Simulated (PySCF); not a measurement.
Here is a job for PySCF.
```python
from pyscf import gto, scf, dft
import numpy

mol = gto.M(
    atom='''
B    -0.00000000   -0.00000000   -1.29965053
Cl    0.00000000    0.00000000    0.38225016
''',
    basis='aug-cc-pvdz',
    spin=2,
    verbose=4,
)
print('smallest overlap eigenvalue', numpy.linalg.eigvalsh(mol.intor('int1e_ovlp'))[0])

mf = dft.UKS(mol)
mf.xc = 'pbe0'
mf = mf.density_fit(auxbasis='def2-universal-jkfit')
mf.kernel()
```

Predict the <S^2> from DF-PBE0/aug-cc-pVDZ in PySCF.

2.005

Predict the nuclear repulsion energy from DF-PBE0/aug-cc-pVDZ.

26.7436 Eh

Predict the total energy from DF-PBE0/aug-cc-pVDZ.

-484.7216 Eh

What dipole moment does DF-PBE0/aug-cc-pVDZ give?

0.05 D

These values belong to the triplet set by `spin=2`, which is an excited state: the ground state of BCl is a closed-shell singlet.
